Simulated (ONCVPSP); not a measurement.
## Configuration tests for curium (Cm) (ONCV)

ONCVPSP 4.0.1 input, shortened (lines: element, Z, core and valence counts, functional; n l f; lmax; l rc ep ncon nbas qcut; lloc lpopt rc5 dvloc0; l nproj debl; icmod fcfact rcfact), PBE, fully relativistic:

```
  Cm 96.00   15    3        4      upf
    1    0    2.00
    2    0    2.00
    2    1    6.00
    3    0    2.00
    3    1    6.00
    3    2   10.00
    4    0    2.00
    4    1    6.00
    4    2   10.00
    4    3   14.00
    5    0    2.00
    5    1    6.00
    5    2   10.00
    6    0    2.00
    6    1    6.00
    5    3    7.00
    6    2    1.00
    7    0    2.00
    3
    0    2.80    0.00    4    8    2.00
    1    4.10    0.29    3    7    1.70
    2    3.90    0.00    4    9    4.40
    3    1.00    0.00    3    7   11.10
    4    5    0.80    0.00
    0    2    4.00
    1    1    3.10
    2    1    2.20
    3    3    1.40
    0    0.00    0.00
```

Open shells are filled in proportion to 2j + 1.

In the p channel the program set the typed energies aside and used 0.050 Ha (j = l + 1/2; the other j can differ).

Energies are relative to the spin-unpolarised reference configuration 5f7 6d1 7s2; without spin polarisation the order of configurations can differ from experiment. Not all tests gave a result: 1 of 4 tests not solved or not reliable.

| valence configuration | charge | ΔE all-electron (eV) | error AE − PS (meV) |
| --- | --- | --- | --- |
| 5f7 6d1 7s1 | +1 | 7.153 | +15 |
| 5f7 6d1 7s0 | +2 | 19.988 | +165 |
| 5f7 6d1 7s1 7p1 | 0 | 3.468 | +12 |

Levels in the configuration 5f7 6d1 7s1 7p1:

| level | all-electron (eV) | pseudo (eV) |
| --- | --- | --- |
| 5f j=7/2 | -7.521 | -7.578 |
| 5f j=5/2 | -8.919 | -8.965 |
| 6d j=5/2 | -2.922 | -2.920 |
| 6d j=3/2 | -3.554 | -3.555 |
| 7s j=1/2 | -5.463 | -5.449 |
| 7p j=3/2 | -1.624 | -1.632 |
| 7p j=1/2 | -2.372 | -2.381 |

Note: ghosts flagged at negative energy: s at -709.7 eV, s at -154.3 eV, p3/2 at -583.5 eV, p3/2 at -111.6 eV, d5/2 at -190.2 eV and 5 more; GHOST(+) flagged for s at 101.5 eV. A true bound ghost makes a file unfit for plane-wave use.

The ONCVPSP run behind this took 8.3 s on one thread (processor not recorded).
